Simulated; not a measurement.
Reactions of CH$_{5}$GeNS (`[NH2][GeH2][CH]=S`).

Gas-phase electronic energies from the program, PBE0-D4/def2-TZVP geometries. CCSD(T)/CBS is the MP2 limit (def2-TZVPP, def2-QZVPP) plus CCSD(T) − MP2 in def2-TZVPP, frozen cores. This one scheme is used for every species. DFT in def2-TZVPP. For Ge outer-core shells are correlated without core-valence functions, which leaves a few kJ/mol of doubt a bond. Scalar relativity is left out up to krypton. One conformer a species, not always the lowest.

```json
{"reaction": "`[NH2][GeH2][CH]=S` + `N[SiH2]S` → `N[SiH2][S][GeH2][NH2]` + `C=S`", "B2PLYP (kcal/mol)": "-17.7", "ωB97M-V (kcal/mol)": "-19.3", "ωB97X-V (kcal/mol)": "-18.9", "CCSD(T)/CBS(def2) (kcal/mol)": "-18.3"}
{"reaction": "`[NH2][GeH2][CH]=S` + H₂ → `S=[CH][GeH3]` + NH₃", "B2PLYP (kcal/mol)": "-4.7", "ωB97M-V (kcal/mol)": "-4.5", "ωB97X-V (kcal/mol)": "-4.4", "CCSD(T)/CBS(def2) (kcal/mol)": "-4.0"}
{"reaction": "`[NH2][GeH2][CH]=S` + `N[SiH3]` → `[SiH3]NC=S` + `[NH2][GeH3]`", "B2PLYP (kcal/mol)": "-9.5", "ωB97M-V (kcal/mol)": "-9.0", "ωB97X-V (kcal/mol)": "-10.0", "CCSD(T)/CBS(def2) (kcal/mol)": "-6.6"}
{"reaction": "`[NH2][GeH2][CH]=S` → `C[S][Ge][NH2]`", "B2PLYP (kcal/mol)": "-43.3", "ωB97M-V (kcal/mol)": "-45.3", "ωB97X-V (kcal/mol)": "-43.4", "CCSD(T)/CBS(def2) (kcal/mol)": "-42.4"}
{"reaction": "`[NH2][GeH2][CH]=S` + `OB(S)Cl` → `[NH2][GeH2][OH]` + `S=CB(S)Cl`", "B2PLYP (kcal/mol)": "17.2", "ωB97M-V (kcal/mol)": "17.9", "ωB97X-V (kcal/mol)": "17.6", "CCSD(T)/CBS(def2) (kcal/mol)": "17.0"}
{"reaction": "`[NH2][GeH2][CH]=S` → `C=S` + `[NH2][GeH]`", "B2PLYP (kcal/mol)": "14.6", "ωB97M-V (kcal/mol)": "15.3", "ωB97X-V (kcal/mol)": "18.8", "CCSD(T)/CBS(def2) (kcal/mol)": "17.6"}
{"reaction": "`[NH2][GeH2][CH]=S` + `OBCO` → `[NH2][GeH2][CH2]O` + `OBC=S`", "B2PLYP (kcal/mol)": "-0.6", "ωB97M-V (kcal/mol)": "-0.7", "ωB97X-V (kcal/mol)": "-0.5", "CCSD(T)/CBS(def2) (kcal/mol)": "-0.7"}
{"reaction": "`[NH2][GeH2][CH]=S` + `CCN` → `CCNC=S` + `[NH2][GeH3]`", "B2PLYP (kcal/mol)": "-14.5", "ωB97M-V (kcal/mol)": "-14.1", "ωB97X-V (kcal/mol)": "-15.1", "CCSD(T)/CBS(def2) (kcal/mol)": "-11.2"}
{"reaction": "`[NH2][GeH2][CH]=S` + `C=C[SiH2]N` → `N[SiH2][GeH2][NH2]` + `C=CC=S`", "B2PLYP (kcal/mol)": "-6.0", "ωB97M-V (kcal/mol)": "-4.4", "ωB97X-V (kcal/mol)": "-5.2", "CCSD(T)/CBS(def2) (kcal/mol)": "-4.5"}
{"reaction": "`[NH2][GeH2][CH]=S` + H–F → `[NH2][GeH2][F]` + `C=S`", "B2PLYP (kcal/mol)": "-22.9", "ωB97M-V (kcal/mol)": "-22.3", "ωB97X-V (kcal/mol)": "-23.1", "CCSD(T)/CBS(def2) (kcal/mol)": "-19.5"}
```

Largest T1 diagnostic: 0.017, for `[SiH3]NC=S`.

Wall-clock times of runs on species here (2 to 13 atoms): PBE0-D4/def2-TZVPP single point (25 runs), 0.05 to 6.5 s each on 2 to 4 threads, plus one NVIDIA H100 GPU for one of the runs; wB97M-V/def2-TZVPP single point (25 runs), 0.15 to 27 s each on 2 to 4 threads, plus one NVIDIA H100 GPU for one of the runs; MP2/def2-QZVPP single point (17 runs), 5.5 to 51 s each on 2 to 4 threads, plus one NVIDIA H100 GPU for one of the runs; PBE0-D4/def2-TZVP vibrational analysis (19 runs), 0.15 s to 5.3 min each on 2 to 4 threads. They ran on various AMD EPYC and Arm Neoverse processors (where recorded). Some hosts and some GPUs were shared with other jobs. The program was a development build.
